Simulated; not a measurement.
Isoelectronic series with 82 electrons, each ion in its NIST ground configuration. Method: scalar-relativistic Kohn-Sham, SCAN, spin-polarised, spherical densities, finite nucleus; open shells are filled with parallel spins first (spin-orbit coupling, left out, can overturn this in heavy ions); meta-GGA in the generalised Kohn-Sham scheme; Fermi nuclear charge, rms radius of each element as measured or else 0.836 A^(1/3) + 0.57 fm; computed with a radial shooting solver on a logarithmic mesh with Libxc functionals. Total energies (hartree) and mean radii <r> (bohr):

| ion | configuration | E (hartree) | 6s down | 6s up |
|---|---|---|---|---|
| Pb | [Hg] 6p2 | -20879.2808 | 2.282 | 2.351 |
| Fr5+ | [Hg] 6p2 | -24246.5348 | 1.649 | 1.672 |
| U10+ | [Hg] 6p2 | -27942.3513 | 1.333 | 1.344 |
| Bk15+ | [Hg] 5f2 | -31989.9342 | 1.143 | 1.140 |
| No20+ | [Hg] 5f2 | -36415.1843 | 0.9921 | 0.9896 |

Run times: 5 timed runs behind this needed 0.29 to 0.61 s of wall time each (median 0.37 s), on one thread (processor not recorded).
